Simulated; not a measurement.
C₁₅H₁₅Br₃N₃V⁻, that is fac-VBr3(py)3 with one electron more. Total charge -1; quartet. Geometry PBE-D4/def2-SVP, that of the neutral triplet; atoms count from 1.

```xyz
37

V     1.384    0.508   -1.310
Br    2.666    2.557   -0.985
N    -0.049   -1.098   -1.139
C    -0.930   -1.201   -0.115
C    -1.864   -2.235   -0.020
C    -1.897   -3.215   -1.026
C    -0.984   -3.112   -2.085
C    -0.078   -2.046   -2.112
H    -0.875   -0.417    0.654
H    -2.555   -2.266    0.835
H    -2.620   -4.043   -0.982
H    -0.965   -3.851   -2.899
H     0.655   -1.921   -2.921
Br    3.188   -1.054   -1.866
N    -0.447    1.716   -0.852
C    -0.492    2.650    0.124
C    -1.647    3.378    0.432
C    -2.816    3.141   -0.303
C    -2.772    2.183   -1.326
C    -1.577    1.497   -1.567
H     0.453    2.844    0.650
H    -1.614    4.128    1.235
H    -3.740    3.701   -0.092
H    -3.652    1.967   -1.948
H    -1.489    0.767   -2.386
Br    0.835    0.821   -3.685
N     1.819   -0.025    0.828
C     1.901   -1.337    1.158
C     2.176   -1.780    2.455
C     2.390   -0.836    3.470
C     2.335    0.521    3.129
C     2.053    0.879    1.805
H     1.778   -2.050    0.331
H     2.232   -2.860    2.655
H     2.612   -1.153    4.501
H     2.522    1.309    3.873
H     2.067    1.933    1.487
```

Single mean-field runs in def2-TZVP are fitted with def2-universal-jkfit.

(1) Estimate the Mulliken populations of the heavy atoms from the PBE0/def2-TZVP orbitals of the program.

(2) Where does the spin sit?

(3) And the Mayer bond orders between heavy atoms (over 0.3)?

## Answers

(1) 
```tsv
atom	charge (e)	spin (α − β)	d electrons
V1	0.53	2.83	3.56
Br2	-0.59	-0.01	–
N3	-0.19	-0.05	–
C4	-0.02	0.07	–
C5	-0.12	-0.04	–
C6	-0.13	0.10	–
C7	-0.11	-0.04	–
C8	-0.01	0.08	–
Br14	-0.59	-0.01	–
N15	-0.12	-0.05	–
C16	0.01	0.05	–
C17	-0.14	-0.02	–
C18	-0.12	0.06	–
C19	-0.13	-0.03	–
C20	0.02	0.05	–
Br26	-0.59	-0.02	–
N27	-0.12	-0.05	–
C28	0.02	0.05	–
C29	-0.13	-0.03	–
C30	-0.12	0.06	–
C31	-0.14	-0.02	–
C32	-0.03	0.04	–
```
Mulliken values depend strongly on the basis.

(2) Summed by element: V 2.83, Br -0.04, N -0.15, C 0.37, H -0.01, of 3 unpaired in all. Largest on single atoms: V1 2.83, C6 0.10, C8 0.08.

(3) V1–Br2 0.64 (2.44 Å); V1–N3 0.42 (2.16 Å); V1–Br14 0.64 (2.45 Å); V1–N15 0.35 (2.24 Å); V1–Br26 0.64 (2.46 Å); V1–N27 0.35 (2.25 Å); N3–C4 1.28 (1.35 Å); N3–C8 1.35 (1.36 Å); C4–C5 1.44 (1.40 Å); C5–C6 1.40 (1.40 Å); C6–C7 1.41 (1.40 Å); C7–C8 1.41 (1.40 Å); N15–C16 1.38 (1.35 Å); N15–C20 1.33 (1.35 Å); C16–C17 1.44 (1.40 Å); C17–C18 1.42 (1.40 Å); C18–C19 1.42 (1.40 Å); C19–C20 1.43 (1.40 Å); N27–C28 1.32 (1.36 Å); N27–C32 1.40 (1.35 Å); C28–C29 1.43 (1.40 Å); C29–C30 1.42 (1.40 Å); C30–C31 1.43 (1.40 Å); C31–C32 1.45 (1.40 Å).
